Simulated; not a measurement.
Compare A (`CN(C)[Si]N`) with its isomer B (`C=NCN[SiH3]`).

Computed with an electronic-structure code on PBE0-D4/def2-TZVP structures; ΔE is electronic, products minus reactants. CCSD(T)/CBS is the MP2 limit (def2-TZVPP, def2-QZVPP) plus CCSD(T) − MP2 in def2-TZVPP, frozen cores. Functionals use def2-TZVPP. One conformer a species, not always the lowest.

A:

```xyz
13

C     0.6247   -0.2062   -1.0106
N    -0.4054   -0.0241   -0.0210
C    -1.7311   -0.0395   -0.5968
Si   -0.2797    0.2249    1.6813
N     1.4188    0.2916    1.9305
H     0.6812    0.6466   -1.7003
H     1.6045   -0.3345   -0.5505
H     0.4296   -1.1026   -1.6132
H    -2.4804    0.0936    0.1878
H    -1.8611    0.7673   -1.3302
H    -1.9341   -0.9902   -1.1068
H     2.1708    0.2691    1.2594
H     1.7623    0.4041    2.8704
```

B:

```xyz
13

C     1.847    0.978   -0.753
N     0.622    1.258   -0.698
C    -0.322    0.201   -1.021
N    -1.266   -0.033    0.035
Si   -0.859   -0.938    1.446
H     2.585    1.742   -0.512
H     2.225   -0.016   -1.035
H     0.195   -0.745   -1.246
H    -0.853    0.513   -1.927
H    -1.915    0.732    0.151
H     0.126   -0.301    2.368
H    -0.269   -2.225    0.990
H    -2.116   -1.166    2.202
```

**Question.** Which is lower in electronic energy at CCSD(T)/CBS, and by how much? (An estimate is asked.)

**Answer.** The calculation gave: A, by 28.5 kcal/mol.

**Question.** Give E(B) − E(A) in kcal/mol with CCSD/def2-TZVPP, r2SCAN-D4, MP2/def2-TZVPP, HF/def2-TZVPP, PBE0-D4, PBE-D4, ωB97M-V. (Best estimate.)

**Answer.** The calculation gave: CCSD/def2-TZVPP 27.4, r2SCAN-D4 28.1, MP2/def2-TZVPP 28.8, HF/def2-TZVPP 20.9, PBE0-D4 29.8, PBE-D4 30.0, ωB97M-V 30.3. None reverses the order clearly.

Largest T1 diagnostic: 0.013.

The D4 term adds +0.9 kcal/mol with B3LYP and +0.4 kcal/mol with PBE0; it sums over pairs of atoms, weighted by their polarisabilities, and B3LYP, whose exchange is more repulsive, gets the larger term. In def2-TZVPP, CCSD(T) changes the Hartree–Fock value by +6.6 kcal/mol (the triples alone add +0.1 kcal/mol) and MP2 changes it by +7.9 kcal/mol.

B3LYP here is the variant with VWN-RPA as its local correlation; programs differ in this.

Wall-clock times of runs on species here (13 atoms): PBE-D4/def2-TZVPP single point (2 runs), 2.8 to 3.2 s each; r2SCAN-D4/def2-TZVPP single point (2 runs), 5.5 to 6 s each; B97M-V/def2-TZVPP single point, 13 s; MP2/def2-QZVPP single point (2 runs), 30 to 35 s each; PBE0-D4/def2-TZVP relaxation (2 runs), 41 to 51 s each; CCSD(T)/def2-TZVPP single point (2 runs), 3.9 to 4.5 min each. They ran on 4 threads of Arm Neoverse V1. The hosts were shared with other jobs. The program was a development build.
